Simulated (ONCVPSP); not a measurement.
# Varying the ONCV potential for americium (Am)

Base potential:

- Element: americium
- Generator: ONCVPSP 4.0.1
- Type: optimised norm-conserving Vanderbilt (ONCV)
- Functional: PBE
- Relativity: scalar-relativistic
- Frozen core: [Xe] 4f14 5d10
- Valence charge: 17
- Reference configuration: 5f7 6s2 6p6 7s1.75 7p0.25
- Partial waves: 6s+7s: rc 2.45 bohr, ncon 3, nbas 6, qcut 6.3 1/bohr, 2 projectors; 6p+7p: rc 2.90 bohr, ncon 4, nbas 9, qcut 4.6 1/bohr, 2 projectors; d scattering state at 0.46 Ha: rc 2.30 bohr, ncon 3, nbas 7, qcut 3.5 1/bohr, 3 projectors, debl 1.6 Ha; 5f: rc 1.80 bohr, ncon 4, nbas 8, qcut 9.3 1/bohr, local
- Local potential: the f channel
- Core correction: Teter function, fcfact 3.75, rcfact 1.3

In the d channel the program set the typed energies aside and used 0.050, 1.650, 3.250 Ha.

Cutoffs, loose and tight: the cutoffs (Ha) at which the residual kinetic energy of the hardest occupied pseudo-wave falls to 1 and 0.1 mHa per electron. They do not see the model core or the augmentation charge, which bear on the density cutoff. Test errors are all-electron minus pseudo excitation energies from the reference, over the configurations 5f7 6s2 6p6 7s2 7p0; 5f7 6s2 6p6 7s1 7p0; 5f7 6s2 6p6 7s0 7p0; 5f7 6s2 6p6 7s0 7p1. A dash means not determined; rows that change the core or the reference have their own tests.

A true bound ghost makes a file unfit for plane-wave use even where its test errors are small: the radial tests pick states by their node count and pass the ghost by.

```tsv
change	outcome	cutoff, loose	cutoff, tight	bound ghosts	GHOST(+) flags above zero	largest test error (meV)
base	generated, projector energies reset by the program	36 Ha	39 Ha	s	p, d	-9.7
core correction Teter function, fcfact 3.75, rcfact 1	generated, projector energies reset by the program	36 Ha	39 Ha	s	p, d	-9.4
core correction Teter function, fcfact 3.75, rcfact 1.08	generated, projector energies reset by the program	36 Ha	39 Ha	s	p, d	-9.4
core correction Teter function, fcfact 3.75, rcfact 1.32	generated, projector energies reset by the program	36 Ha	39 Ha	s	p, d	-9.8
core correction Teter function, fcfact 3.75, rcfact 1.46	generated, projector energies reset by the program	36 Ha	39 Ha	s	p, d	-11
core correction Teter function, fcfact 3.75, rcfact 1.56	generated, projector energies reset by the program	36 Ha	39 Ha	s	p, d	-13
core correction Teter function, fcfact 3.75, rcfact 1.9	generated, projector energies reset by the program	36 Ha	39 Ha	s	p, d	-65
core correction Teter function, fcfact 3.75, rcfact 2.04	generated, projector energies reset by the program	36 Ha	39 Ha	s	p, d	-128
```

(1) What comes out with this change to the base: core correction Teter function, fcfact 3.75, rcfact 1.72?

## Answers

(1) outcome: generated, projector energies reset by the program; cutoff, loose: 36 Ha; cutoff, tight: 39 Ha; bound ghosts: s; GHOST(+) flags above zero: p, d; largest test error (meV): -24.

Reading the sweep of the rcfact (base included, trends over the rows without a ghost): Bound ghosts are found at 1, 1.08, 1.3, 1.32, 1.46, 1.56, 1.72, 1.9, 2.04. Every judged row has one, so this setting neither creates nor removes them.

Run times: 9 timed runs behind this needed 9.9 to 11 s of wall time each (median 10 s), on one thread (processor not recorded).
